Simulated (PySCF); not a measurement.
Isomers of C7H8P2.

All values: PBE0/pcSseg-1 (PySCF) at GFN2-xTB geometries, gas phase, one conformer each.

Question: Rank by the lowest IAO charge on any atom, lowest value first.
A. `[cH:1]1[cH:2][p:3][c:4]([CH:5]2[CH2:6][CH2:7]2)[cH:8][p:9]1` with P3–C4–C5–C6 35°
B. `[H]/[P:1]=[P:2]/[CH2:3][c:4]1[cH:5][cH:6][cH:7][cH:8][cH:9]1` with P1–P2–C3–C4 84°, P2–C3–C4–C5 -90°
C. `[cH:1]1[cH:2][p:3][c:4]([CH:5]2[CH2:6][CH2:7]2)[p:8][cH:9]1` with P3–C4–C5–C6 -146°
D. `[cH:1]1[cH:2][c:3]([CH:4]2[CH2:5][CH2:6]2)[p:7][cH:8][p:9]1` with C2–C3–C4–C5 -145°

Answer: D (-0.622 e), B (-0.436 e), C (-0.419 e), A (-0.376 e).

Question: Rank by the highest Hirshfeld charge on any atom, lowest value first.
A. `[H]/[P:1]=[P:2]/[CH2:3][c:4]1[cH:5][cH:6][cH:7][cH:8][cH:9]1` with P1–P2–C3–C4 84°, P2–C3–C4–C5 -90°
B. `[CH2:1]=[CH:2][c:3]1[cH:4][p:5][c:6]([CH3:7])[cH:8][p:9]1` with C1–C2–C3–C4 -6°
C. `[CH2:1]=[CH:2][c:3]1[p:4][cH:5][cH:6][p:7][c:8]1[CH3:9]` with C1–C2–C3–P4 -2°

Answer: A (+0.070 e), B (+0.103 e), C (+0.114 e).

All values together:

| SMILES | μ (D) | HOMO (eV) | LUMO (eV) | lowest IAO charge (e) | highest IAO charge (e) | lowest Hirshfeld charge (e) | highest Hirshfeld charge (e) |
| --- | --- | --- | --- | --- | --- | --- | --- |
| [H]/P=P/c1ccccc1C | 1.33 | -6.87 | -2.79 | -0.431 (C) | +0.176 (P) | -0.122 (C) | +0.075 (P) |
| C=Cc1cpc(C)cp1 | 0.45 | -6.68 | -2.32 | -0.422 (C) | +0.371 (P) | -0.120 (C) | +0.103 (P) |
| C=Cc1pccpc1C | 0.84 | -6.65 | -2.48 | -0.425 (C) | +0.368 (P) | -0.122 (C) | +0.114 (P) |
| c1cpc(C2CC2)cp1 | 1.03 | -6.79 | -2.30 | -0.376 (C) | +0.390 (P) | -0.111 (C) | +0.111 (P) |
| C=Cc1ccpc(C)p1 | 0.98 | -6.68 | -2.31 | -0.427 (C) | +0.374 (P) | -0.128 (C) | +0.100 (P) |
| [H]/P=P/c1cccc(C)c1 | 1.99 | -6.86 | -2.80 | -0.427 (C) | +0.187 (P) | -0.114 (C) | +0.060 (P) |
| c1cpc(C2CC2)pc1 | 0.43 | -6.97 | -1.98 | -0.419 (C) | +0.377 (P) | -0.104 (C) | +0.112 (P) |
| c1cc(C2CC2)pcp1 | 2.21 | -6.78 | -1.97 | -0.622 (C) | +0.393 (P) | -0.171 (C) | +0.117 (P) |
| [H]/P=P/Cc1ccccc1 | 0.76 | -6.84 | -2.75 | -0.436 (C) | +0.177 (P) | -0.118 (C) | +0.070 (P) |

Conformers: `[H]/[P:9]=[P:8]/[c:7]1[c:2]([CH3:1])[cH:3][cH:4][cH:5][cH:6]1` with C6–C7–P8–P9 -42°; `[CH2:1]=[CH:2][c:3]1[cH:4][p:5][c:6]([CH3:7])[cH:8][p:9]1` with C1–C2–C3–C4 -6°; `[CH2:1]=[CH:2][c:3]1[p:4][cH:5][cH:6][p:7][c:8]1[CH3:9]` with C1–C2–C3–P4 -2°; `[cH:1]1[cH:2][p:3][c:4]([CH:5]2[CH2:6][CH2:7]2)[cH:8][p:9]1` with P3–C4–C5–C6 35°; `[CH2:1]=[CH:2][c:3]1[cH:4][cH:5][p:6][c:7]([CH3:8])[p:9]1` with C1–C2–C3–C4 7°; `[H]/[P:8]=[P:7]/[c:6]1[cH:5][cH:4][cH:3][c:2]([CH3:1])[cH:9]1` with C5–C6–P7–P8 -165°; `[cH:1]1[cH:2][p:3][c:4]([CH:5]2[CH2:6][CH2:7]2)[p:8][cH:9]1` with P3–C4–C5–C6 -146°; `[cH:1]1[cH:2][c:3]([CH:4]2[CH2:5][CH2:6]2)[p:7][cH:8][p:9]1` with C2–C3–C4–C5 -145°; `[H]/[P:1]=[P:2]/[CH2:3][c:4]1[cH:5][cH:6][cH:7][cH:8][cH:9]1` with P1–P2–C3–C4 84°, P2–C3–C4–C5 -90°.

Cost: 9 timed runs behind this (PBE0/pcSseg-1 NMR shielding; inputs of 17 atoms) took 39 s to 2.1 min of wall time each (median 46 s), on one thread of various Arm Neoverse and Intel Xeon processors (where recorded). Some hosts were shared with other jobs, which can slow a run.
